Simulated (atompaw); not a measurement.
LDA (PW92) PAW (atompaw) dataset for P (Z = 15), scalar-relativistic all-electron reference.

- Element: P (Z = 15)
- Generator: atompaw 4.2.0.5
- Type: PAW
- Functional: LDA (PW92)
- Relativity: scalar-relativistic
- Frozen core: [He]
- Valence charge: 13
- Reference configuration: 2s2 2p6 3s2 3p1 (charge +2)
- Partial waves: 2s (bound): rc 0.70 bohr; 3s (bound): rc 0.85 bohr; 2p (bound): rc 0.75 bohr; 3p (bound): rc 0.85 bohr; 3d channel at 0.1 Ry: rc 0.85 bohr; 3d channel at 0.65 Ry: rc 0.85 bohr
- Local potential: troulliermartins scheme with l = 3 at 0.5 Ry, radius 0.75 bohr
- Core correction: smooth core density matched at 0.70 bohr
- Augmentation charge: sinc compensation charge, radius 0.60 bohr; PAW radius 0.85 bohr; waves and projectors: custom rrkj gramschmidtortho

All-electron outer shells of the reference configuration (LDA (PW92), scalar-relativistic, ld1.x):

```tsv
shell	level (eV)	outermost node (bohr)	outermost maximum (bohr)
2s	-196.67	0.14	0.42
2p	-148.11	–	0.35
3s	-34.01	0.65	1.50
3p	-24.39	0.63	1.68
```

What the tests gave:

```
Cutoffs needed                                           : 200 Ry and 300 Ry (the cutoffs (Ry, on a coarse ladder) from which the occupation-weighted sum of valence levels, in a spherical-Bessel basis at the reference potential, stays within 10 and 1 mRy of its value at 400 Ry)
Ghost test                                               : no extra level below or beside the all-electron valence levels (s, p, d, f tested) (spherical-Bessel basis up to 400 Ry, 20 bohr box)
Lowest eigenvalue of the overlap operator                : 0.20 (s channel)
Overlap eigenvalues printed by atompaw (projector basis) : 0.353, 0.91, 4.17, 20.4, 44.7, 305
Share of each valence orbital outside the PAW sphere     : 2s 8 %, 3s 94 %, 2p 8 %, 3p 95 %
```

Generation and tests took about 1.1 s on one core of a shared server CPU.
